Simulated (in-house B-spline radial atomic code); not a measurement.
Inner levels of bohrium as electrons are removed. A shift is the extra binding of the orbital against the neutral atom ([Rn] 5f14 6d5 7s2). Computed with an all-electron radial atomic-structure program (B-spline basis): non-relativistic Hartree-Fock, average of the configuration, point nuclei.

This level leaves out relativity, spin-orbit splitting included, which matters for heavy ions.

```tsv
ion	configuration	shift of 2s (eV)	shift of 2p (eV)	shift of 1s (eV)	radius of 2s (bohr)	radius of 2p (bohr)	radius of 1s (bohr)	Σ<r²> (bohr²)	change of density at nucleus (bohr⁻³)
Bh78+	[Ar] 3d10 4s1	5428.02	5455.49	5558.68	0.058559	0.049328	0.014115	0.4213	-1895.78
Bh79+	[Ar] 3d10	?	?	?	?	?	?	?	?
Bh80+	[Ar] 3d9	?	?	?	?	?	?	?	?
Bh81+	[Ar] 3d8	6038.27	6078.31	6214.81	0.058476	0.049247	0.014115	0.30736	-5346
Bh82+	[Ar] 3d7	6285.39	6330.23	6479.54	0.058435	0.04921	0.014115	0.2904	-5044.66
Bh83+	[Ar] 3d6	6534.34	6584.1	6746.55	0.058394	0.049172	0.014115	0.27377	-4739.79
Bh84+	[Ar] 3d5	6785.1	6839.9	7015.86	0.058353	0.049134	0.014115	0.25745	-4431.4
Bh85+	[Ar] 3d4	7037.68	7097.65	7287.46	0.058311	0.049095	0.014115	0.24142	-4119.48
Bh86+	[Ar] 3d3	7292.06	7357.33	7561.35	0.058268	0.049055	0.014115	0.22569	-3804.03
Bh87+	[Ar] 3d2	7548.25	7618.94	7837.53	0.058225	0.049015	0.014115	0.21025	-3485.03
Bh88+	[Ar] 3d1	7806.23	7882.48	8115.99	0.058181	0.048975	0.014115	0.1951	-3162.51
Bh89+	[Ne] 3s2 3p6	8066.01	8147.94	8396.75	0.058137	0.048934	0.014115	0.18021	-2836.44
Bh90+	[Ne] 3s2 3p5	8299.83	8387.99	8672.78	0.058094	0.048928	0.014114	0.16063	-2494.1
Bh91+	[Ne] 3s2 3p4	?	?	?	?	?	?	?	?
Bh92+	[Ne] 3s2 3p3	8771.08	8872.01	9230.04	0.058008	0.048859	0.014111	0.12217	-1800.58
Bh93+	[Ne] 3s2 3p2	9008.52	9115.97	9511.28	0.057964	0.048824	0.01411	0.10328	-1449.39
Bh94+	[Ne] 3s2 3p1	9247.16	9361.22	9794.25	0.05792	0.048789	0.014109	0.08463	-1095.25
Bh95+	[Ne] 3s2	9486.99	9607.77	10079	0.057876	0.048753	0.014108	0.066199	-738.14
Bh96+	[Ne] 3s1	9707.34	9840.4	10340.9	0.057875	0.048724	0.014107	0.045734	-13061.2
Bh97+	[He] 2s2 2p6	9928.63	10074.1	10604.2	0.057852	0.048696	0.014107	0.025475	-25537.9
Bh98+	[He] 2s2 2p5	10339	10557.7	11250.2	0.057688	0.048506	0.014101	0.022457	-24617.2
Bh99+	[He] 2s2 2p4	10751.4	11044.2	11900.3	0.057525	0.048317	0.014095	0.019488	-23688.8
```

Task: Fill in the row of Bh79+.

Result: shift of 2s (eV): 5549.53; shift of 2p (eV): 5580.34; shift of 1s (eV): 5692.25; radius of 2s (bohr): 0.058554; radius of 2p (bohr): 0.04932; radius of 1s (bohr): 0.014115; Σ<r²> (bohr²): 0.34224; change of density at nucleus (bohr⁻³): -5938.12.

Task: Fill in the row of Bh80+.

Result: shift of 2s (eV): 5792.98; shift of 2p (eV): 5828.35; shift of 1s (eV): 5952.38; radius of 2s (bohr): 0.058515; radius of 2p (bohr): 0.049283; radius of 1s (bohr): 0.014115; Σ<r²> (bohr²): 0.32463; change of density at nucleus (bohr⁻³): -5643.82.

Task: Fill in the row of Bh91+.

Result: shift of 2s (eV): 8534.85; shift of 2p (eV): 8629.35; shift of 1s (eV): 8950.54; radius of 2s (bohr): 0.058051; radius of 2p (bohr): 0.048894; radius of 1s (bohr): 0.014113; Σ<r²> (bohr²): 0.14128; change of density at nucleus (bohr⁻³): -2148.82.

Run times: 23 timed runs behind this took 0.03 to 0.12 s of wall time each (median 0.04 s), on one thread (processor not recorded).
